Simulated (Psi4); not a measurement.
Here is a job for Psi4.
```
memory 2 GB

molecule {
0 2
  C    -0.00495017   -0.00528924    0.30398563
  Cl   -0.00002372    1.67596123   -0.00662262
  Cl    1.45179868   -0.83693332   -0.02670425
  Cl   -1.45002785   -0.83716112   -0.07396218
}

set basis def2-sv(p)
set reference uks

energy('bp86')
print_variables()
```

Predict the dipole moment from Psi4 with BP86/def2-SV(P).

0.33 D

Give the number of basis functions at the level BP86/def2-SV(P).

68

Estimate the nuclear repulsion energy that BP86/def2-SV(P) returns for this input.

252.7962 Eh

What total energy does BP86/def2-SV(P) give?

-1418.305992 Ha

Estimate the <S^2> that BP86/def2-SV(P) returns for this input.

0.752

These values belong to the state on which the SCF converged, which isn't shown to be the lowest.
